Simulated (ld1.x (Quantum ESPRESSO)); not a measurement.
**Before and after: TM potential for francium**

```
Element                 : Fr (Z = 87)
Generator               : ld1.x (Quantum ESPRESSO) 7.5
Type                    : norm-conserving Troullier–Martins (Kleinman–Bylander form)
Functional              : PBE
Relativity              : fully relativistic
Frozen core             : [Xe] 4f14 5d10
Valence charge          : 9
Reference configuration : 6s2 6p6 6d1 7s0 7p0
Partial waves           : 6s (bound): rc 1.70 bohr; 6p (bound): rc 3.60 bohr; 6d (bound): rc 4.15 bohr
Local potential         : all-electron potential smoothed inside 4.00 bohr (lloc = -1)
Core correction         : Bessel-smoothed model core, default radius (core density twice the valence density)
```

Open shells are filled in proportion to 2j + 1 (rel_dist='average').

Change: all radii but the core radius scaled by about 0.80 (s 1.36, p 2.88, d 3.32 bohr); local potential all-electron potential smoothed inside 3.20 bohr (lloc = -1).

Cutoffs: the cutoffs (Ry, on a coarse ladder) from which the occupation-weighted sum of valence levels, in a spherical-Bessel basis at the reference potential, stays within 10 and 1 mRy of its value at 400 Ry; they do not see the model core or the augmentation charge, which bear on the density cutoff. Errors are all-electron minus pseudo energies relative to the spin-unpolarised reference configuration.

How do hardness, ghosts and transferability respond?

The potential gets harder (35 Ry and 70 Ry → 80 Ry and 180 Ry); a bound ghost appears in s, which as a rule spoils a file; of the 7 tests that both files solve, the error grows in 6 and shrinks in 0 by more than 15 % and 0.3 meV (median size 4.0 → 148.2 meV). A smaller radius makes the pseudo-wave follow the all-electron one further in, where it bends more sharply, so more plane waves are needed. That the errors move this way runs against the usual rule that smaller radii transfer better.

```tsv
quantity	base	changed
cutoff, loose	35 Ry	80 Ry
cutoff, tight	70 Ry	180 Ry
loose cutoff by channel (10 mRy a level)	s 35 Ry, p 8 Ry, d 6 Ry	s 70 Ry, p 6 Ry, d 6 Ry
bound ghosts	none	s
error for 6s2 6p6 6d0 7s1 7p0, meV [ΔE -1.92 eV]	-3.5	-227
error for 6s2 6p6 6d0 7s0 7p0, meV [ΔE 2.11 eV]	-0.6	-0.6
error for 6s2 6p6 6d0 7s0.5 7p0, meV [ΔE -0.39 eV]	+4.0	-148
error for 6s1 6p6 6d0 7s1 7p0, meV [ΔE 31.18 eV]	+256	-600
error for 6s2 6p5 6d0 7s1 7p0, meV [ΔE 14.68 eV]	+123	-547
error for 6s2 6p6 6d0.5 7s0.5 7p0, meV [ΔE -0.96 eV]	+0.2	-116
error for 6s2 6p6 6d0 7s0 7p1, meV [ΔE -0.34 eV]	-8.4	+13
```

 A true bound ghost makes a file unfit for plane-wave use even where its test errors are small: the radial tests pick states by their node count and pass the ghost by.

Of two timed runs behind this, the shorter took 2.1 s of wall time and the longer 3.1 s, on one thread (processor not recorded).
